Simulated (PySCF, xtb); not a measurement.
C6H6O, SMILES C(C1=COC1)C#C. Other conformers were not sampled.

Harmonic wavenumbers (cm⁻¹) from GFN2-xTB (xtb) at its own minimum, in rising order: 41, 95, 266, 280, 295, 407, 474, 638, 641, 740, 787, 904, 957, 969, 988, 1017, 1053, 1067, 1123, 1166, 1226, 1268, 1288, 1422, 1429, 1715, 2294, 2923, 2963, 2990, 3001, 3149, 3398.

### Question
What does B3LYP-D3(BJ)/def2-SVP run with PySCF give at its own minimum? (The exact figures need the calculation; the answer reports its results.)

### Answer
57, 101, 275, 312, 339, 437, 497, 692, 703, 730, 867, 896, 910, 952, 984, 1001, 1062, 1109, 1174, 1229, 1284, 1302, 1345, 1425, 1459, 1729, 2230, 2997, 3060, 3062, 3133, 3218, 3471. Paired by order, the mean absolute difference is 42 cm⁻¹ and the zero-point energies are 61.4 and 63.0 kcal/mol.
